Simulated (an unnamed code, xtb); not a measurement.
**CH6BFGe: which of two isomers lies lower**

We compare I, `C[B](F)[GeH3]`, a singlet, with II, `FB[CH2][GeH3]`, a singlet. Both are isolated molecules in the gas phase, relaxed with PBE0-D3(BJ)/def2-SVP; each stands in its lowest conformer found.

Q: Estimate which is lower in electronic energy at CCSD(T)/def2-SVP + ΔMP2/def2-TZVPP, and by roughly how much.

A: The CCSD(T)/def2-SVP + ΔMP2/def2-TZVPP calculation puts structure II lower, by 3.3 kcal/mol.

The same difference at several levels:

```tsv
level	geometry	E(II) − E(I) (kcal/mol)	departure from the last row (kcal/mol)	job, with rough time for the two
GFN2-xTB	GFN2-xTB	−4.0	−0.7	optimisation
HF/STO-3G	GFN2-xTB	−2.1	+1.2	single point, 2.5 s
r2SCAN-D4/def2-SVP	GFN2-xTB	−1.8	+1.5	single point, 12 s
PBE0-D3(BJ)/def2-SVP	PBE0-D3(BJ)/def2-SVP	−1.2	+2.1	optimisation, 9.1 min
HF/def2-SVP	PBE0-D3(BJ)/def2-SVP	−3.8	−0.5	part of the CCSD(T) run
MP2/def2-SVP	PBE0-D3(BJ)/def2-SVP	−4.4	−1.1	part of the CCSD(T) run
CCSD(T)/def2-SVP	PBE0-D3(BJ)/def2-SVP	−3.1	+0.2	single point
CCSD(T)/def2-SVP + ΔMP2/def2-TZVPP	PBE0-D3(BJ)/def2-SVP	−3.3		single point, 74 s
```

As drawn, II has 1 C–Ge, 1 B–H in place of 1 B–Ge, 1 C–H.

None of the levels shown reverses the order. The largest departure from CCSD(T)/def2-SVP + ΔMP2/def2-TZVPP is that of PBE0-D3(BJ)/def2-SVP, 2.1 kcal/mol. The last row adds to CCSD(T) the change of the MP2 difference between the two basis sets, here −0.2 kcal/mol.

With harmonic frequencies from PBE0-D3(BJ)/def2-SVP (ideal gas, rigid rotor, one conformer each, 298.15 K, 1 atm): on the last row, ΔE + ΔZPE = −3.2 kcal/mol. A mode under 50 cm⁻¹ makes harmonic enthalpies and free energies unreliable, so none is given.

The correlated steps freeze 12 core orbitals; the filled d shell of Ge is correlated, in a basis made for valence electrons. Run with the unnamed code, xtb 6.7.1; the last row on 2 threads of Intel(R) Xeon(R) Processor @ 2.50GHz (Skylake/Cascade Lake) on a shared host.
